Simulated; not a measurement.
Problem. Isoelectronic series with 7 electrons, all held in the configuration [He] 2s2 2p3, which need not be the ground one along the series. All-electron calculation, scalar-relativistic Kohn-Sham, r2SCAN, spin-polarised, spherical densities, finite nucleus; open shells are filled with parallel spins first (spin-orbit coupling, left out, can overturn this in heavy ions); meta-GGA in the generalised Kohn-Sham scheme; Fermi nuclear charge, rms radius of each element as measured or else 0.836 A^(1/3) + 0.57 fm. Program: a radial shooting solver on a logarithmic mesh with Libxc functionals. Total energies (hartree) and mean radii <r> (bohr) (* marks an orbital that is empty in some or all of the ions):

| ion | E (hartree) | 3s up* | 2p down* | 2p up | 2s down | 2s up |
|---|---|---|---|---|---|---|
| Ba49+ | -5061.0845 | 0.2480 | 0.09217 | 0.09163 | 0.1060 | 0.1055 |
| Gd57+ | -6742.0825 | 0.2118 | 0.07921 | 0.07882 | 0.09037 | 0.09005 |
| Hf65+ | -8713.5361 | 0.1836 | 0.06919 | 0.06889 | 0.07811 | 0.07787 |
| Hg73+ | -11007.0696 | 0.1608 | 0.06118 | 0.06095 | 0.06813 | 0.06794 |
| Ra81+ | -13664.8019 | 0.1419 | 0.05462 | 0.05443 | 0.05975 | 0.05961 |
| Rf97+ | -20332.2155 | 0.1117 | 0.04443 | 0.04431 | 0.04617 | 0.04610 |
| Cn105+ | -24545.1211 | 0.09916 | 0.04038 | 0.04029 | 0.04043 | 0.04038 |

Estimate the row of Cm89+.

Solution. E (hartree) -16745.8109; 3s up* 0.1258; 2p down* 0.04912; 2p up 0.04897; 2s down 0.05253; 2s up 0.05243.

Time and hardware: 8 timed runs behind this took 0.09 to 0.1 s of wall time each (median 0.095 s), on one thread (processor not recorded).
